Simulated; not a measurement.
Values are calculated unless marked as measured or tabulated.
How relativity changes the ionisation of the thorium ion Th+ ([Rn] 6d1 7s2) to Th2+ ([Rn] 5f1 6d1). Spin-unpolarised spherical Kohn-Sham, PBE, point nucleus unless stated (finite: rms radius 5.7848 fm), a radial shooting solver on a logarithmic mesh with Libxc functionals. A level marked "c x" has the speed of light scaled by that factor and shares open shells by 2j + 1; other Dirac levels either fill j = l - 1/2 first or share by 2j + 1.

level                               E(Th+) (hartree)  E(Th2+) (hartree)  IE (eV)   HOMO  <r> HOMO (bohr)
non-rel.                                 -24363.2844        -24363.1741    3.003     7s            4.118
scalar-rel.                              -26447.3855        -26446.9444   12.003     6d            2.849
scalar-rel., finite nucleus              -26433.2362        -26432.7963   11.972     6d            2.849
Dirac, 2j+1 shares                       -26536.2951        -26535.8474   12.185  6d5/2            2.907
Dirac, low j first                       -26536.3090        -26535.8730   11.864  6d3/2            2.798
Dirac, 2j+1 shares, finite nucleus       -26521.8894        -26521.4428   12.153  6d5/2            2.906
Dirac, c x 0.85                          -27791.2366        -27790.6315   16.467  6d5/2            3.039
Dirac, c x 1.5                           -25197.4565        -25197.2046    6.854  7s1/2            3.959
Dirac, c x 3                             -24557.2123        -24557.0675    3.940  7s1/2            4.080

NIST Atomic Spectra Database: 12.1 eV (measured). The relativistic part of the total energy of Th+ is -2159 hartree (Dirac, 2j+1 shares, finite nucleus), 8.9 % of the non-relativistic value. Spin polarisation and multiplet splitting of open shells are left out at every level.

Beside tabulated values, note that relativity, absent from the non-relativistic runs, is large for the heavy elements, and spin-unpolarised runs miss the spin-polarisation part of the exchange energy of open shells, and scalar-relativistic runs lack spin-orbit coupling.

Timing: 18 timed runs behind this took 0.15 to 0.26 s of wall time each (median 0.23 s), on one thread (processor not recorded).
